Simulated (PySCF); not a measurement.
Isomers of C6H8FP, mass 130.035 u with the commonest isotopes. Level of theory: B3LYP/def2-SVPD in PySCF (dipole) on a GFN2-xTB geometry, gas phase. One conformer each, none proved a minimum here; rigid rotors.

Question: Order these by rotational constant C, smallest first.
A. `Cc1cp(C)cc1F`
B. `[CH2:1]=[CH:2][P:3]1[CH2:4][CH:5]=[C:6]([F:7])[CH2:8]1` with C1–C2–P3–C4 -134°, C2–P3–C4–C5 -80°, P3–C4–C5–C6 -13°, C5–C6–C8–P3 13°, C2–P3–C8–C6 80°
C. `Cc1cc(C)c(F)[pH]1`
D. `[CH2:1]=[CH:2][C:3]1=[C:4]([F:5])[CH2:6][PH:7][CH2:8]1` with C1–C2–C3–C4 -176°, C3–C4–C6–P7 16°, C4–C6–P7–C8 -20°, C6–P7–C8–C3 20°, C2–C3–C8–P7 166°

Answer: D (923.9 MHz), C (958.2 MHz), A (1033 MHz), B (1060 MHz).

Question: Order these by out-of-plane moment Σ m c² = (Ia + Ib − Ic)/2, smallest first.
A. `Cc1cp(C)cc1F`
B. `Cc1cc(C)c(F)[pH]1`
C. `[CH2:1]=[CH:2][P:3]1[CH2:4][CH:5]=[C:6]([F:7])[CH2:8]1` with C1–C2–P3–C4 -134°, C2–P3–C4–C5 -80°, P3–C4–C5–C6 -13°, C5–C6–C8–P3 13°, C2–P3–C8–C6 80°
D. `[CH2:1]=[CH:2][C:3]1=[C:4]([F:5])[CH2:6][PH:7][CH2:8]1` with C1–C2–C3–C4 -176°, C3–C4–C6–P7 16°, C4–C6–P7–C8 -20°, C6–P7–C8–C3 20°, C2–C3–C8–P7 166°

Answer: B (5.07 u·Å²), D (7.51 u·Å²), A (30.99 u·Å²), C (61.51 u·Å²).

Question: Order these by rotational constant B, largest first.
A. `c1c(C)c(cp1C)F`
B. `c1c(c([pH]c1C)F)C`
C. `[CH2:1]=[CH:2][P:3]1[CH2:4][CH:5]=[C:6]([F:7])[CH2:8]1` with C1–C2–P3–C4 -134°, C2–P3–C4–C5 -80°, P3–C4–C5–C6 -13°, C5–C6–C8–P3 13°, C2–P3–C8–C6 80°

Answer: B (1437 MHz), A (1318 MHz), C (1158 MHz).

| SMILES | point group | Ia (u·Å²) | Ib (u·Å²) | Ic (u·Å²) | κ | μa (D) | μb (D) | μc (D) |
| --- | --- | --- | --- | --- | --- | --- | --- | --- |
| C=CP1CC=C(F)C1 | C1 | 163.24 | 436.53 | 476.75 | -0.90 | 0.87 | 0.48 | 0.53 |
| Cc1cc(C)c(F)[pH]1 | – | 185.78 | 351.79 | 527.43 | -0.46 | 1.27 | 1.70 | 0.47 |
| C=CC1=C(F)CPC1 | C1 | 209.48 | 352.57 | 547.02 | -0.32 | 0.03 | 0.66 | 0.06 |
| Cc1cp(C)cc1F | C1 | 167.92 | 383.51 | 489.46 | -0.71 | 0.80 | 1.14 | 0.93 |

Time and hardware: 4 timed runs behind this (TDDFT B3LYP/def2-SVPD; inputs of 16 atoms) needed 42 s to 2 min of wall time each, on one thread of Intel Xeon 6975P-C (where recorded). Some hosts were shared, so the times are rough.
